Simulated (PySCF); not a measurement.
C3H2F2O2.

```xyz
9

C      0.0000     0.0000     2.4903
C      0.0000     0.0000     1.1678
O     -1.0178     0.0000     0.2263
C      0.0000     0.0000    -0.7333
F      0.0000    -1.0728    -1.5127
F      0.0000     1.0728    -1.5127
O      1.0178     0.0000     0.2263
H     -0.9458     0.0000     3.0291
H      0.9458     0.0000     3.0291
```
Charge 0, spin multiplicity 1.

Geometry optimised at TPSSh-D3(BJ)/def2-SVP. The structure was generated by enumeration, and PubChem lists no compound with its InChIKey, so it may never have been made.

All values below come from PBE/pcSseg-1 (PySCF). Non-relativistic, no solvent.

**Question.** Give the absolute GIAO shielding of each atom: isotropic value and principal components (ppm). (An estimate is asked for; the answer gives what the named calculation found.)

**Answer.** 
| atom | σ(iso) | σ11 | σ22 | σ33 | span |
|---|---|---|---|---|---|
| C1 | 118.5 | 50.6 | 138.7 | 166.2 | 115.6 |
| C2 | 16.0 | -81.7 | 53.1 | 76.7 | 158.4 |
| O3 | 99.4 | 81.8 | 96.7 | 119.8 | 38.0 |
| C4 | 45.5 | 29.1 | 30.3 | 77.2 | 48.1 |
| F5 | 228.5 | 176.7 | 193.8 | 315.0 | 138.3 |
| F6 | 228.5 | 176.7 | 193.8 | 315.0 | 138.3 |
| O7 | 99.4 | 81.8 | 96.7 | 119.8 | 38.0 |
| H8 | 27.3 | 25.2 | 25.6 | 31.0 | 5.8 |
| H9 | 27.3 | 25.2 | 25.6 | 31.0 | 5.8 |
